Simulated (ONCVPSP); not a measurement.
# What the settings do to the ONCV potential of U

Base potential:

| Item | Value |
| --- | --- |
| Element | U |
| Generator | ONCVPSP 4.0.1 |
| Type | optimised norm-conserving Vanderbilt (ONCV) |
| Functional | PBEsol |
| Relativity | scalar-relativistic |
| Frozen core | [Xe] 4f14 |
| Valence charge | 24 |
| Reference configuration | 5d10 5f3 6s2 6p6 6d1 7s1 (charge +1) |
| Partial waves | 6s+7s: rc 2.65 bohr, ncon 4, nbas 7, qcut 4.8 1/bohr, 3 projectors, debl 3 Ha; 6p: rc 2.65 bohr, ncon 3, nbas 6, qcut 6 1/bohr, 2 projectors, debl 2.2 Ha; 5d+6d: rc 1.40 bohr, ncon 4, nbas 8, qcut 9.1 1/bohr, 2 projectors; 5f: rc 1.70 bohr, ncon 4, nbas 8, qcut 11.4 1/bohr, 3 projectors, debl 3.4 Ha |
| Local potential | polynomial inside 0.90 bohr (lpopt 4, dvloc0 0 Ha) |
| Core correction | Teter function, fcfact 3.75, rcfact 1.5 |

Cutoffs, loose and tight: the cutoffs (Ha) at which the residual kinetic energy of the hardest occupied pseudo-wave falls to 1 and 0.1 mHa per electron. They do not see the model core or the augmentation charge, which bear on the density cutoff. Test errors are all-electron minus pseudo excitation energies from the reference, over the configurations 5d10 5f3 6s2 6p6 6d1 7s2; 5d10 5f3 6s2 6p6 6d1 7s0; 5d10 5f3 6s2 6p6 6d0 7s0; 5d10 5f4 6s2 6p6 6d0 7s2. A dash means not determined; rows that change the core or the reference have their own tests. The largest error is taken over the tests solved by every variant that gives reliable tests at all: 5d10 5f3 6s2 6p6 6d0 7s0; 5d10 5f3 6s2 6p6 6d1 7s0; 5d10 5f3 6s2 6p6 6d1 7s2.

A true bound ghost makes a file unfit for plane-wave use even where its test errors are small: the radial tests pick states by their node count and pass the ghost by.

| change | outcome | cutoff, loose | cutoff, tight | bound ghosts | GHOST(+) flags above zero | largest test error (meV) |
| --- | --- | --- | --- | --- | --- | --- |
| base | generated | 44 Ha | 55 Ha | s, p | none | -13 |
| core [Xe] 4f14 5d10, valence charge 14; reference 5f3 6s2 6p6 6d1 7s2; waves now 6s+7s: rc 2.80 bohr, ncon 5, nbas 9, qcut 5.4 1/bohr, 2 projectors; 6p: rc 2.65 bohr, ncon 4, nbas 9, qcut 4.9 1/bohr, 2 projectors, debl 2.1 Ha; 6d: rc 3.55 bohr, ncon 3, nbas 8, qcut 3.7 1/bohr, 2 projectors, debl 3.4 Ha; 5f: rc 1.20 bohr, ncon 4, nbas 7, qcut 10.3 1/bohr, 2 projectors, debl 0.9 Ha; local potential polynomial inside 0.80 bohr (lpopt 5, dvloc0 -1 Ha) | generated | 54 Ha | 126 Ha | s, p, d | none | -14 over the solved tests; 1 of 4 tests not solved or not reliable |
| core correction Teter function, fcfact 4, rcfact 1.5 | generated | 44 Ha | 55 Ha | s, p | none | -13 |
| all radii but the core radius scaled by about 1.32 (s 3.50, p 3.50, d 1.84, f 2.24 bohr); local potential polynomial inside 1.18 bohr (lpopt 4, dvloc0 0 Ha) | failed: ERROR pspot: first pseudo wave function has node, program will stop | – | – | – | – | – |

Timing: 4 timed runs behind this (1 unconverged or failed) lasted 1.8 to 6.6 s of wall time each, on one thread (processor not recorded).
